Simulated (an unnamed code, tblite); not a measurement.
Species of one formula, C$_{4}$H$_{12}$Be$_{2}$O$_{2}$ (singlet), each relaxed with PBE-D4/def2-SVP in the unnamed code.

The xTB rows come from tblite. B3LYP takes the VWN-RPA correlation. Correlated methods freeze 6 core orbitals.

Other spin states weren't relaxed.

A:

Cartesian coordinates in Å:
```
Be -0.253 -0.335 -1.070
Be 0.252 0.318 1.078
C -0.605 -0.784 -2.673
C -2.459 -0.164 0.629
C 0.598 0.857 2.654
C 2.465 0.086 -0.607
O -1.094 -0.073 0.278
O 1.095 0.041 -0.267
H -0.224 -0.042 -3.411
H -0.131 -1.752 -2.954
H -1.692 -0.899 -2.878
H -2.732 0.649 1.334
H -3.093 -0.075 -0.278
H -2.681 -1.138 1.116
H 0.318 1.928 2.793
H 1.675 0.786 2.925
H 0.037 0.299 3.436
H 2.975 -0.864 -0.334
H 2.969 0.918 -0.072
H 2.582 0.243 -1.699
```

B:

Cartesian coordinates in Å:
```
Be 1.014 0.540 0.144
Be -0.948 -0.639 -0.180
C 2.460 1.406 0.405
C 2.985 1.422 1.853
C -2.400 -1.497 -0.437
C -3.080 -1.277 -1.801
O -0.010 0.316 -1.080
O 0.080 -0.422 1.042
H 3.249 0.993 -0.270
H 2.331 2.455 0.043
H 3.934 1.990 1.975
H 2.253 1.881 2.553
H 3.182 0.396 2.233
H -0.060 0.636 -1.990
H -2.203 -2.587 -0.293
H -3.119 -1.253 0.381
H -3.350 -0.210 -1.962
H -2.416 -1.564 -2.646
H -4.019 -1.860 -1.929
H 0.116 -0.725 1.959
```

Question: Estimate their order by electronic energy at PBE-QIDH/def2-TZVP, counted from the lowest.

Answer: B (0.00) < A (0.64), in eV.

Question: Do the other levels pick the same lowest one?

Answer: Not GFN1-xTB, HF/STO-3G. Energies above each level's lowest (eV):

```tsv
level	A	B
GFN1-xTB	0.00	0.01
GFN2-xTB	0.14	0.00
HF/STO-3G	0.00	0.24
HF/def2-SVP	0.38	0.00
HF/def2-TZVP	0.43	0.00
PBE-D4/def2-SVP	0.50	0.00
PBE-D4/def2-TZVP	0.54	0.00
r2SCAN-D4/def2-TZVP	0.55	0.00
B3LYP-D4/def2-TZVP	0.45	0.00
PBE0-D4/def2-SVP	0.54	0.00
PBE0-D4/def2-TZVP	0.59	0.00
B2PLYP/def2-TZVP	0.53	0.00
PBE-QIDH/def2-TZVP	0.64	0.00
MP2/def2-SVP	0.69	0.00
MP2/def2-TZVP	0.66	0.00
CCSD/def2-SVP	0.57	0.00
CCSD(T)/def2-SVP	0.57	0.00
```
Point groups (tolerance 0.1 Å): A not assigned, B C2.

Timing (inputs of 20 atoms): wall time on Arm Neoverse V1. For example: PBE-D4/def2-TZVP single point in the unnamed code (2 runs), 4.3 to 4.8 s each on 4 threads; PBE0-D4/def2-TZVP single point in the unnamed code (2 runs), 5.5 to 6.5 s each on 4 threads; CCSD(T)/def2-SVP single point in the unnamed code (2 runs), 79 to 80 s each on 4 threads. Each time covers all that its run computed. The hosts were shared with other jobs. The unnamed code was a development build.
